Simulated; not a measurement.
Species: C$_{3}$H$_{7}$F, charge 0, singlet. C3H7F (SMILES CCCF).
B3LYP-D3(BJ)/def2-TZVP minimum from the program:
```
C
H 1 1.0935
H 1 1.0951 2 106.65
C 1 1.5122 2 108.61 3 -115.47
H 4 1.0922 1 111.64 2 58.60
H 4 1.0936 5 109.20 1 -123.78
F 4 1.4010 5 107.07 6 -115.46
C 1 1.5260 2 110.34 3 119.82
H 8 1.0902 1 110.82 2 62.56
H 8 1.0909 9 108.05 1 121.89
H 8 1.0927 9 107.88 10 116.36
```

Wanted: atomisation energy (electronic, to ground-state atoms), in kcal/mol. Open shells are spin-unrestricted; no spin-orbit coupling. CBS(X,Y): correlation extrapolated as X^-3, Hartree-Fock from the larger set. A bracket is a step between two methods taken in the basis named. The functionals are non-relativistic, so their misses hold any scalar relativity. Double hybrids freeze cores in their MP2 part. 'core' is core correlation in cc-pwCVTZ, 'X2C' scalar relativity in cc-pVTZ-DK, both at CCSD(T). Where a partner has so few electrons that a lower coupled-cluster level is exact, that level stands in.

CCSD(T)/CBS(cc-pVTZ,cc-pVQZ) + [CCSDT(Q) - CCSD(T)]/cc-pVDZ + core + X2C gives 1017.1 kcal/mol.

**Question.** What does PBE/def2-TZVPD give here, and how do the other levels compare?

**Answer.** PBE gives 1029.1 kcal/mol, 12.0 kcal/mol above it. Differences of the others: B3LYP/def2-TZVPD -8.3; PBE0/def2-TZVPD -1.7; wB97M-V/def2-TZVPD -1.7; B2PLYP/def2-TZVPD -14.7; CCSD(T)/CBS(cc-pVTZ,cc-pVQZ) + core + X2C -0.5 kcal/mol. Nearer than PBE: B3LYP/def2-TZVPD, PBE0/def2-TZVPD, wB97M-V/def2-TZVPD, CCSD(T)/CBS(cc-pVTZ,cc-pVQZ) + core + X2C.
